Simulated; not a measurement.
Values are calculated unless marked as measured or tabulated.
All-electron atom: Np in [Rn] 5f4 6d1 7s2.

Code: a radial shooting solver on a logarithmic mesh with Libxc functionals. Model: scalar-relativistic Kohn-Sham, PBE, spin-unpolarised, spherical densities, point nucleus.

Energy parts (eV):
part                       energy
total                  -782798.82
kinetic                 926313.56
electron-nucleus      -1986711.06
Hartree                 290691.62
exchange-correlation    -13092.94

Orbitals (lengths in bohr, moments of r in powers of bohr; r(90%) holds 90 % of the orbital's charge):
orbital	occ.	eigenvalue (eV)	r(90%)	<r^4>	<r^2>
1s	2	-119230.3	0.0249	1.841e-07	0.0002532
2s	2	-22386.06	0.0881	0.00002509	0.003780
2p	6	-18511.80	0.0862	0.00002317	0.003405
3s	2	-5673.176	0.214	0.0008849	0.02422
3p	6	-4601.289	0.224	0.001067	0.02611
3d	10	-3690.844	0.211	0.0008248	0.02176
4s	2	-1456.157	0.450	0.01779	0.1116
4p	6	-1106.407	0.490	0.02490	0.1307
4d	10	-760.9893	0.520	0.03120	0.1425
4f	14	-396.8171	0.537	0.03537	0.1411
5s	2	-326.0009	0.920	0.3168	0.4757
5p	6	-217.3635	1.05	0.5251	0.6067
5d	10	-104.6574	1.25	1.072	0.8425
6s	2	-49.9561	2.04	7.617	2.303
6p	6	-23.9925	2.57	19.27	3.573
7s	2	-4.3043	5.87	512.7	18.11
5f	4	-4.2718	2.30	15.80	2.506
6d	1	-2.2632	5.20	335.5	12.79

The highest occupied level is 6d at -2.263 eV. The density falls to 0.001 e/bohr^3 at r = 5.32 bohr. For comparison, the ionisation energy in NIST's Atomic Spectra Database is 6.266 eV (measured). In exact Kohn-Sham theory the highest level is minus the ionisation energy, but local and semilocal functionals leave it too shallow, through self-interaction and a potential that decays too fast; potentials with the right tail come closer.

Beside tabulated values, note that spin-unpolarised runs miss the spin-polarisation part of the exchange energy of open shells, and scalar-relativistic runs lack spin-orbit coupling.

Run time: the calculation behind this took 0.16 s of wall time on one thread (processor not recorded).
